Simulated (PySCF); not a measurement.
An unknown is described by computed data only.

Formula: C8H8.

| Quantity | Value |
| --- | --- |
| Dipole | 0.67 D [wB97X-D/def2-SVPD] |
| UV, first state | lowest singlet excitation: 2.83 eV (438 nm, f = 0.014) [TDDFT wB97X-D/def2-SVPD] |
| Rotational structure | rotational constants A, B, C: 3.725, 2.037, 1.317 GHz [GFN2-xTB] |
| UV, strongest line | among the 8 lowest singlet transitions: S4 at 6.21 eV (200 nm, f = 0.632) [TDDFT wB97X-D/def2-SVPD] |
| 1H NMR | chemical shifts (computed TMS as zero) by class: 6.00 (2 H), 5.59 (2 H), 5.45 (2 H), 4.49 (2 H) ppm [GIAO PBE0/pcSseg-1] |
| 13C NMR | chemical shifts (computed TMS as zero) by class: 154.9 (1 C), 148.8 (2 C), 139.5 (2 C), 133.8 (2 C), 114.7 (1 C) ppm [GIAO PBE0/pcSseg-1] |

Electronic properties: PySCF, gas phase, density fitting. Levels stand in brackets. Geometry: GFN2-xTB; no solvent, vibrations or thermal averaging. NMR values are class means; diastereotopic atoms form classes of their own.

Task: Give a SMILES that accounts for the data.

Result: Numbering: `[CH2:1]=[C:2]1[CH:3]=[CH:4][CH:5]=[CH:6][CH:7]=[CH:8]1`. Its formula, C8H8, gives 5 degrees of unsaturation: 1 ring and 4 π bonds in the structure found (Kekulé form). 8 carbons fall into 5 classes; from least to most shielded: fully substituted alkene carbon [C2] (154.9 ppm), alkene CH carbon [C3/C8] (148.8 ppm, 2 C), alkene CH carbon [C5/C6] (139.5 ppm, 2 C), alkene CH carbon [C4/C7] (133.8 ppm, 2 C), terminal =CH2 carbon [C1] (114.7 ppm). Hydrogen classes from least to most shielded: 2 H on 2 alkene CH carbons, C3/C8 (6.00 ppm), 2 H on 2 alkene CH carbons, C5/C6 (5.59 ppm), 2 H on 2 alkene CH carbons, C4/C7 (5.45 ppm), 2 H on a terminal =CH2 carbon, C1 (4.49 ppm). The optimised geometry has point group C2v and is an asymmetric top. Structure: `C1C(=C)C=CC=CC=1`. Computed isomers that give other values at the same levels: `C#C[C@@H]1C(=C)[C@H]1C=C` (13C chemical shifts (computed TMS as zero) by class: 146.9 (1 C), 146.3 (1 C), 121.9 (1 C), 112.2 (1 C), 88.0 (1 C), 72.3 (1 C), 35.7 (1 C), 15.7 (1 C) ppm); `C#C/C(C=C)=C\C=C` (13C chemical shifts (computed TMS as zero) by class: 149.8 (1 C), 144.1 (1 C), 144.0 (1 C), 129.1 (1 C), 128.9 (1 C), 126.3 (1 C), 97.3 (1 C), 82.8 (1 C) ppm); `CC#C/C=C1C=C\1C` (rotational constant A: 9.892 GHz; this holds for the one conformer computed). The assignments are read from this structure; whether some other isomer fits the data as well wasn't checked.

Time and hardware: 5 timed runs behind this (inputs of 16 atoms) took 24 to 65 s of wall time each (median 28 s), on one thread (processor not recorded). Among them: PBE0/pcSseg-1 NMR shielding (3 runs), 24 to 28 s each; TDDFT wB97X-D/def2-SVPD, 44 s. Each time covers all that its run computed.
